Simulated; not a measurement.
Results at the PBE0-D4/def2-TZVP geometry: HOMO–LUMO gap (PBE/def2-TZVPP) 3.73 eV; HOMO energy (B3LYP/def2-TZVPP) -6.32 eV; size of the dipole moment (ωB97M-V/def2-TZVPP) 1.55 D.

Question: Which molecule gave them?
A. `I[SiH2]C1=NC1`
B. `O/[C]([GaH2])=N/[SiH3]`
C. `I[SiH]1C=CN1`
D. `O[CH]1[CH2][Al]1[Cl]`

Answer: C. The others give `I[SiH2]C1=NC1`: 3.81, -7.58, 1.67; `O/[C]([GaH2])=N/[SiH3]`: 3.89, -7.04, 0.68; `O[CH]1[CH2][Al]1[Cl]`: 2.77, -5.75, 1.36.

B3LYP here is the variant with VWN-RPA as its local correlation; programs differ in this.

Wall times of runs on species here: PBE0-D4/def2-TZVP relaxation (4 runs), 36 to 42 s each. They ran on 4 threads of Arm Neoverse V1 or Arm Neoverse V2. Shared hosts; development build.
